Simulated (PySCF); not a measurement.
niobium atom (Nb), sextet (core potentials on Nb).

Here is a job for PySCF.
```python
from pyscf import gto, scf, dft, solvent

mol = gto.M(
    atom='''
Nb    0.00000000    0.00000000    0.00000000
''',
    basis='def2-tzvp',
    ecp={'Nb': 'def2-tzvp'},
    spin=5,
    verbose=4,
)

mf = dft.UKS(mol)
mf.xc = 'pbe0'
mf = mf.PCM()
mf.with_solvent.method = 'IEF-PCM'
mf.with_solvent.eps = 35.688
mf.kernel()
mf.analyze()
```

Task: What does this run give for the <S^2>, HOMO energy?

Result: 
```
Property       Result
-----------  --------
<S^2>           8.751
HOMO energy  -4.20 eV
```

These values belong to the state on which the SCF converged, which isn't shown to be the lowest.
